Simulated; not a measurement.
Species: Es12+. Configuration: [Kr] 4d10 4f14 5s2 5p5 5d10 5f8 6s2 (not the ground configuration). Calculated with a radial shooting solver on a logarithmic mesh with Libxc functionals: non-relativistic Kohn-Sham, PBE, spin-polarised, spherical densities, point nucleus; open shells are filled with parallel spins first (spin-orbit coupling, left out, can overturn this in heavy ions); relativity is left out, which matters for an element this heavy.

X-ray form factor f0, the Fourier transform of the density (f0(0) = 87):

sin(theta)/lambda (1/angstrom)  f0 (electrons)
0.05                                    86.546
0.1                                     85.217
0.15                                    83.109
0.2                                     80.364
0.25                                    77.152
0.3                                     73.648
0.4                                     66.377
0.5                                     59.498
0.6                                     53.471
0.8                                     44.181
1                                       37.665
1.25                                    31.566
1.5                                     26.496
2                                       18.724

The run behind this took 0.32 s on one thread (processor not recorded).
